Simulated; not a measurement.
Reactions of C3H10Si2 (`CC=C[SiH2][SiH3]`).

Calculated with an electronic-structure code (gas phase, PBE0-D4/def2-TZVP geometries, no zero-point term in ΔE). CCSD(T)/CBS is the MP2 limit (def2-TZVPP, def2-QZVPP) plus CCSD(T) − MP2 in def2-TZVPP, frozen cores. This one scheme is used for every species. Double bonds are as drawn, so ΔE can hold a change between cis and trans. Functionals use def2-TZVPP. Each species was taken in one conformer, which may not be the lowest.

```json
{"reaction": "`C/C=C/[SiH2][SiH3]` + `C=C(N)S` → `C=C(N)[SiH2][SiH3]` + `C/C=C/S`", "CCSD(T)/CBS(def2) (eV)": "0.08"}
{"reaction": "`C/C=C/[SiH2][SiH3]` + `[CH3][Al]([OH])[F]` → `C[CH2][Al]([OH])[F]` + `C=C[SiH2][SiH3]`", "CCSD(T)/CBS(def2) (eV)": "0.34"}
{"reaction": "`C/C=C/[SiH2][SiH3]` + `[AlH2][SH]` → `C/C=C\\[S][AlH2]` + `[SiH3][SiH3]`", "CCSD(T)/CBS(def2) (eV)": "0.50"}
{"reaction": "`C/C=C/[SiH2][SiH3]` → `C=C(C)[SiH2][SiH3]`", "CCSD(T)/CBS(def2) (eV)": "0.05"}
{"reaction": "`C/C=C/[SiH2][SiH3]` + H₂O → `O/C=C/[SiH2][SiH3]` + CH₄", "CCSD(T)/CBS(def2) (eV)": "0.24"}
{"reaction": "`C/C=C/[SiH2][SiH3]` + `C#C` → `C#C/C=C/C` + `[SiH3][SiH3]`", "CCSD(T)/CBS(def2) (eV)": "0.06"}
{"reaction": "`C/C=C/[SiH2][SiH3]` → `C=C([SiH3])C[SiH3]`", "CCSD(T)/CBS(def2) (eV)": "?"}
{"reaction": "`C/C=C/[SiH2][SiH3]` → `C[SiH2]/C=C/[SiH3]`", "CCSD(T)/CBS(def2) (eV)": "?"}
```

Task: Fill in the missing values. (An estimate is asked.)

Result: Computed: `C/C=C/[SiH2][SiH3]` → `C=C([SiH3])C[SiH3]`: +0.13 eV; `C/C=C/[SiH2][SiH3]` → `C[SiH2]/C=C/[SiH3]`: -0.27 eV.

Largest T1 diagnostic: 0.013, for `O/C=C/[SiH2][SiH3]`.

Wall-clock times of runs on species here (3 to 15 atoms): PBE0-D4/def2-TZVPP single point (18 runs), 0.2 to 5.5 s each; PBE0-D4/def2-TZVP relaxation (18 runs), 0.8 to 82 s each; MP2/def2-QZVPP single point (14 runs), 8.5 to 48 s each; PBE0-D4/def2-TZVP vibrational analysis (15 runs), 0.8 s to 4.9 min each. They ran on 2 to 4 threads of various AMD EPYC, Arm Neoverse and Intel Xeon processors (where recorded). Some hosts were shared, and the program was a development build.
